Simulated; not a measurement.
All-electron atom: the thorium ion Th77+ in [Ne] 3s2 3p1.

Calculated with a radial shooting solver on a logarithmic mesh with Libxc functionals: non-relativistic Kohn-Sham, LDA (Slater exchange, Perdew-Wang correlation), spin-unpolarised, spherical densities, point nucleus; relativity is left out, which matters for an element this heavy.

Energy parts (hartree):
| part | energy |
|---|---|
| total | -16518.4082 |
| kinetic | 16516.9613 |
| electron-nucleus | -34040.9610 |
| Hartree | 1162.0771 |
| exchange-correlation | -156.4855 |

Orbitals (lengths in bohr, moments of r in powers of bohr):
orbital  occ.  eigenvalue (hartree)  <1/r>
1s          2             -3786.856  89.43
2s          2             -856.7383  21.48
2p          6             -840.2086  21.47
3s          2             -361.9003  9.203
3p          1             -355.7698  9.163
3d          0             -346.6557  9.051
4s          0             -198.2943  5.083

The highest occupied level is 3p at -9681.0 eV. The electron density at the nucleus is 5.255e+05 e/bohr^3. For comparison, the ionisation energy in NIST's Atomic Spectra Database is 10970 eV (theoretical). In exact Kohn-Sham theory the highest level is minus the ionisation energy, but local and semilocal functionals leave it too shallow, through self-interaction and a potential that decays too fast; potentials with the right tail come closer. Virial ratio -V/T = 2.00009. The density falls to 0.001 e/bohr^3 at r = 0.46 bohr.

Beside tabulated values, note that spin-unpolarised runs miss the spin-polarisation part of the exchange energy of open shells.

Time and hardware: the calculation behind this needed 0.05 s (wall time) on one thread (processor not recorded).
